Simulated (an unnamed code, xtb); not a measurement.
GFN2-xTB against PBE0-D3(BJ) for [C2H8N]+ (SMILES CC[NH3+]), multiplicity 1. Each level is taken at its own relaxed geometries (xtb for GFN2-xTB; the unnamed code for the rest; where no basis is named, def2-TZVP; correlated levels with the program's default frozen cores; DFT functionals carry a dispersion term only where D3 is named).

The structure compared is the lowest at PBE0-D3(BJ) among those that both levels reach and that pass the checks made (modes over 15 cm⁻¹, clear bonding, no singlet with degenerate open orbitals and, where defined, T1 under 0.022 for singlets or 0.03 for open shells and <S²> within 0.1 of the pure value). Its geometry at PBE0-D3(BJ):

```xyz
11

C      0.9060     0.6070    -0.6398
C     -0.0237    -0.5346    -0.3225
N     -0.8804    -0.2018     0.8754
H      1.5102     0.3368    -1.5065
H      0.3609     1.5192    -0.8930
H      1.5919     0.8161     0.1843
H      0.5109    -1.4500    -0.0680
H     -0.7139    -0.7500    -1.1384
H     -1.4412     0.6353     0.7012
H     -1.5196    -0.9639     1.1106
H     -0.3010    -0.0139     1.6968
```
Charge +1, spin multiplicity 1.

```json
[
 {"quantity": "Cs saddle (mode on H atoms) above the Cs minimum (kcal/mol)", "GFN2-xTB": "2.9", "PBE0-D3(BJ)": "3.2", "MP2": "-", "GFN2-xTB − PBE0-D3(BJ)": "-0.3"},
 {"quantity": "mean C–C bond (Å)", "GFN2-xTB": "1.514", "PBE0-D3(BJ)": "1.506", "MP2": "1.510", "GFN2-xTB − PBE0-D3(BJ)": "+0.008"},
 {"quantity": "mean C–H bond (Å)", "GFN2-xTB": "1.088", "PBE0-D3(BJ)": "1.091", "MP2": "1.090", "GFN2-xTB − PBE0-D3(BJ)": "-0.003"},
 {"quantity": "mean N–C bond (Å)", "GFN2-xTB": "1.500", "PBE0-D3(BJ)": "1.510", "MP2": "1.513", "GFN2-xTB − PBE0-D3(BJ)": "-0.010"},
 {"quantity": "mean N–H bond (Å)", "GFN2-xTB": "1.029", "PBE0-D3(BJ)": "1.022", "MP2": "1.024", "GFN2-xTB − PBE0-D3(BJ)": "+0.006"},
 {"quantity": "highest mode (cm⁻¹)", "GFN2-xTB": "3253", "PBE0-D3(BJ)": "3508", "MP2": "3495", "GFN2-xTB − PBE0-D3(BJ)": "-256"},
 {"quantity": "harmonic zero-point energy (kcal/mol)", "GFN2-xTB": "64.73", "PBE0-D3(BJ)": "67.78", "MP2": "68.19", "GFN2-xTB − PBE0-D3(BJ)": "-3.05"}
]
```

A dash: that level gave no like point that passes the checks.

Energy differences are electronic, without zero-point terms. The ab initio and DFT runs are restricted. MP2 started from a stationary point reached with PBE0-D3(BJ)/def2-TZVP. Only some starts were tried; other isomers or loose complexes may lie lower. Modes are matched by rank, not by symmetry. 

PBE0-D3(BJ) is itself an approximate functional, so these are differences between two approximations. Differences are taken before rounding.
Bonds are judged by distance (1.2 times the sum of covalent radii, 1.32 for bridging hydrogen, 1.5 where pieces are held stiffly; atoms across a flat four-ring of two O, N, S or halogen bridges, and doubly bridged s-block atoms, are not joined).
